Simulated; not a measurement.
Reaction: BOF (SMILES O=BF) + H+ → HBOF+ (SMILES [OH+]=BF)
Each species at its own B3LYP-D3(BJ)/def2-TZVP minimum, one conformer.

Property: proton affinity (enthalpy at 298 K, B3LYP-D3(BJ) rigid-rotor harmonic-oscillator terms), positive where energy is released, in kJ/mol. Open shells are spin-unrestricted; no spin-orbit coupling. CBS(X,Y): correlation extrapolated as X^-3, Hartree-Fock from the larger set (Q,5: extrapolated as (X+1)exp(-9√X)). A bracket is a step between two methods taken in the basis named. Functionals run without relativity, which enters their misses. Double hybrids freeze cores in their MP2 part. 'core' is core correlation in cc-pwCVTZ, 'X2C' scalar relativity in cc-pVTZ-DK, both at CCSD(T).

CCSD(T)/CBS(cc-pVQZ,cc-pV5Z) + [CCSDT(Q) - CCSD(T)]/cc-pVTZ + core + X2C gives 671.7 kJ/mol.

Problem. How far off this value is PBE/def2-TZVPD, in which direction, and which of these levels come nearer: r2SCAN/def2-TZVPD, PBE0/def2-TZVPD, B2PLYP/def2-TZVPD, CCSD(T)/CBS(cc-pVQZ,cc-pV5Z) + core + X2C?

Solution. PBE gives 669.6 kJ/mol, 2.1 kJ/mol below it. Differences of the others: r2SCAN/def2-TZVPD 8.2; PBE0/def2-TZVPD 9.9; B2PLYP/def2-TZVPD -3.6; CCSD(T)/CBS(cc-pVQZ,cc-pV5Z) + core + X2C 0.9 kJ/mol. Nearer than PBE: CCSD(T)/CBS(cc-pVQZ,cc-pV5Z) + core + X2C.
